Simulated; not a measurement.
```yaml
crystal:
  periodic: [false, false, false]
  atoms:
    - {symbol: C, position_ang: [-2.057514, -1.901503, -1.388580]}
    - {symbol: C, position_ang: [0.325289, 0.259287, -0.766191]}
    - {symbol: C, position_ang: [1.404149, 1.264842, 1.879337]}
    - {symbol: O, position_ang: [0.619874, 0.592006, 4.642279]}
    - {symbol: Al, position_ang: [3.338470, 2.971630, -1.274259]}
    - {symbol: H, position_ang: [-3.164947, -2.725550, 0.592179]}
    - {symbol: H, position_ang: [-1.189887, -3.810388, -2.568595]}
    - {symbol: H, position_ang: [-3.746206, -0.930644, -2.799411]}
    - {symbol: H, position_ang: [-0.957376, -0.835886, 4.606374]}
    - {symbol: H, position_ang: [5.610970, 5.003784, -2.916753]}
basis:
  gaussian: {orbitals: "6-31G*", fitting: {mean_field: def2-universal-jkfit}}
magnetization: {spin_polarized: true, initial_magnetization: 2}
hamiltonian: {xc: {name: CAM-B3LYP}, dispersion: d3bj}
output: {forces: true}
```

```sh
$ dft run in.yaml --threads 2 --pin off --events-out ev --progress --plain --max-ram 4352MiB
```

It prints (some lines left out):

```
Functional definition: CAM-B3LYP
520 factors; integrals over basis functions are off by at most 1.8e-1 eV
520 factors; integrals over basis functions are off by at most 1.9e-5 eV
mean field evaluation 1: about -11734.5182 eV, gradient 6.5e1 eV
mean field evaluation 2: about -11094.7896 eV, gradient 1.8e2 eV
mean field evaluation 4: about -11531.4812 eV, gradient 1.3e2 eV
mean field evaluation 8: about -11784.3238 eV, gradient 9.4e0 eV
mean field evaluation 16: about -11792.2783 eV, gradient 1.6e-1 eV
mean field evaluation 32: about -11792.4680 eV, gradient 1.0e-4 eV
mean field -11793.96106032 eV, -433.4200747328 hartree, gradient 4.3e-8 eV, S^2 7.106020; 12 other end points of the search recorded, 0 dependent functions left out
reference -11793.96130174 eV, -433.4200836050 hartree; 23, 21 occupied and 66, 68 virtual orbitals, 520 factors
Total energy: -11794.09373051 eV, -433.4249502725 hartree
Atom 0 at    -2.057514    -1.901503    -1.388580 Å, force    -0.488603    -0.447067    -0.101082 eV/Å
Atom 1 at     0.325289     0.259287    -0.766191 Å, force     0.055268     0.052367     0.203689 eV/Å
Atom 2 at     1.404149     1.264842     1.879337 Å, force    -0.002112    -0.007384    -0.459143 eV/Å
Atom 3 at     0.619874     0.592006     4.642279 Å, force    -0.694790    -0.631629    -0.212536 eV/Å
Atom 4 at     3.338470     2.971630    -1.274259 Å, force     0.045644     0.043743     0.190304 eV/Å
Atom 5 at    -3.164947    -2.725550     0.592179 Å, force     0.340497     0.256398    -0.568396 eV/Å
Atom 6 at    -1.189887    -3.810388    -2.568595 Å, force    -0.212115     0.567041     0.346451 eV/Å
Atom 7 at    -3.746206    -0.930644    -2.799411 Å, force     0.507813    -0.242204     0.410959 eV/Å
Atom 8 at    -0.957376    -0.835886     4.606374 Å, force     0.743634     0.673196     0.012929 eV/Å
Atom 9 at     5.610970     5.003784    -2.916753 Å, force    -0.295235    -0.264462     0.176825 eV/Å
Dipole moment:     0.245466     0.220022    -0.101387 e Å
```

In this input the geometry is stretched to more than twice its size. Self-consistency was reached. The result belongs to that input, not to the molecule as meant.
